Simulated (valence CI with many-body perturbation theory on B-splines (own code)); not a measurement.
Bh75+: what each term of the Hamiltonian does

Calculated by relativistic CI+MBPT: four valence electrons over a frozen Dirac-Fock core [Ar] 3d10, radial functions for each j: 11 s, 11 p, 9 d, 7 f, 5 g, 2 h, 1 i, with the one-electron correlation potential Σ1, the two-electron term Σ2, the three-electron term Σ3, Breit, model QED; selected CI, second order for the rest (own B-spline code, finite nucleus).

The last digits are not significant, and no measured levels were compared; by estimate large intervals hold to a few tenths of a per cent, small ones and those within an open d or f shell to about a per cent.

Each rung adds one term. CI alone is the Dirac-Coulomb CI over the frozen core; QED comes last and gives the full result, which names the levels. Energies are above (4s^2 4p1/2^2) J=0 on the same rung, in eV.

Levels are named by their leading jj configuration (3d3/2^4 stands for four electrons in 3d with j = 3/2), which in mixed levels can hold well under half, so a name can repeat and another be missing.

```tsv
Level	CI alone
(4s^2 4p1/2 4p3/2) J=1	727.9
(4s^2 4p1/2 4p3/2) J=2	734.8
(4s 4p1/2^2 4p3/2) J=2	923.9
(4s 4p1/2^2 4p3/2) J=1	947.8
(4s^2 4p1/2 4d3/2) J=2	1005.8
(4s^2 4p1/2 4d3/2) J=1	1040.3
(4s^2 4p1/2 4d5/2) J=2	1161.0
(4s^2 4p1/2 4d5/2) J=3	1163.4
(4s 4p1/2^2 4d3/2) J=1	1203.6
(4s 4p1/2^2 4d3/2) J=2	1211.0
(4s 4p1/2^2 4d5/2) J=3	1354.7
(4s 4p1/2^2 4d5/2) J=2	1368.3
(4s^2 4p1/2 4f5/2) J=3	1452.9
(4s^2 4p1/2 4f5/2) J=2	1460.4
(4s^2 4p3/2^2) J=2	1472.2
(4s^2 4p3/2^2) J=0	1483.6
```

(1) What do these energies become with core correlation, Breit and QED?

(2) How does the ionisation energy move along the ladder, and which term matters most?

Results:

(1) (4s^2 4p1/2 4p3/2) J=1 721.4 (-6.48); (4s^2 4p1/2 4p3/2) J=2 728.1 (-6.75); (4s 4p1/2^2 4p3/2) J=2 916.9 (-7.01); (4s 4p1/2^2 4p3/2) J=1 940.1 (-7.69); (4s^2 4p1/2 4d3/2) J=2 996.4 (-9.35); (4s^2 4p1/2 4d3/2) J=1 1029.7 (-10.57); (4s^2 4p1/2 4d5/2) J=2 1149.5 (-11.48); (4s^2 4p1/2 4d5/2) J=3 1151.8 (-11.64); (4s 4p1/2^2 4d3/2) J=1 1194.1 (-9.49); (4s 4p1/2^2 4d3/2) J=2 1201.2 (-9.76); (4s 4p1/2^2 4d5/2) J=3 1342.7 (-11.92); (4s 4p1/2^2 4d5/2) J=2 1356.4 (-11.95); (4s^2 4p1/2 4f5/2) J=3 1439.6 (-13.26); (4s^2 4p1/2 4f5/2) J=2 1447.4 (-12.96); (4s^2 4p3/2^2) J=2 1459.0 (-13.18); (4s^2 4p3/2^2) J=0 1470.6 (-13.03).

(2) CI alone 6663.2, + Σ1 6665.8, + Σ2 6666.8, + Σ3 6666.6, + Breit 6652.4, + QED 6651.1 eV. The largest step is Breit, -14.2 eV. NIST lists 6650 ± 100 eV (theoretical).

Timing: the run behind this took 5.2 min of wall time on one thread of Intel Xeon Platinum 8488C (Sapphire Rapids). The host was shared, so the time is rough.
